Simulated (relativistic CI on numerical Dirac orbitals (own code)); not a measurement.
## Sensitivity of the levels of Md11+ to α and to the nuclear radius

Calculated at this level of theory: Dirac-Coulomb-Breit CI, KLI orbitals optimised for each configuration, derivatives by finite differences, unscaled Slater integrals, QED left out (own radial code, finite nucleus).

Configurations in the expansion (outside the closed core [Xe] 4f14 5d10 6p6): 5f4 6s2, 5f6, 5f5 6s, 5f3 6s2 7s, 5f2 6s2 7s2. Levels of other configurations are missing.

With x = (α/α₀)² − 1 an excitation energy changes as ω = ω₀ + qx; K = 2q/ω₀ is the relative enhancement. Terms are leading LS components, so labels can repeat. The field-shift factor is F = δν/δ⟨r²⟩ for the transition from the lowest level.

Lowest level 5f4 6s2 5I_4.

| Level | ω₀ (cm⁻¹) | q (cm⁻¹) | F (GHz/fm²) |
| --- | --- | --- | --- |
| 5f4 6s2 5I_5 | 14947.0 | 16850 | 6.44 |
| 5f4 6s2 3F_2 | 19217.8 | -4594 | 1.08 |
| 5f4 6s2 5I_6 | 25311.2 | 22550 | 9.28 |
| 5f4 6s2 3G_4 | 29073.6 | 10030 | 6.34 |
| 5f4 6s2 5F_1 | 29339.4 | 14090 | 7.43 |
| 5f4 6s2 5I_7 | 31394.8 | 20430 | 9.48 |
| 5f4 6s2 5F_3 | 34236.3 | 14580 | 8.18 |
| 5f4 6s2 3K_8 | 35535.2 | 17530 | 9.22 |
| 5f4 6s2 5G_2 | 35570.1 | 13480 | 8.02 |
| 5f4 6s2 5G_3 | 37313.1 | 13700 | 8.29 |
| 5f4 6s2 5S_2 | 38519.1 | 17500 | 9.48 |
| 5f4 6s2 3K_6 | 43726.6 | 27470 | 13 |
| 5f4 6s2 3G_5 | 44194.1 | 19070 | 10.6 |

At this charge energies of transitions that change n are usually good to better than 1 %, and those within a shell (Δn = 0) to a few per cent. Terms inside the open d or f shell come out 10 to 20 % too wide with unscaled integrals. Levels and lines within the n = 5 or 6 shells can be off by up to 10 % or somewhat more, and those that change n by about 2 %, since core polarisation is missing.

**Question.** Which transition from the lowest level has the largest |K|?

**Answer.** 5f4 6s2 5I_5 at 14947.0 cm⁻¹, K = 2.26.
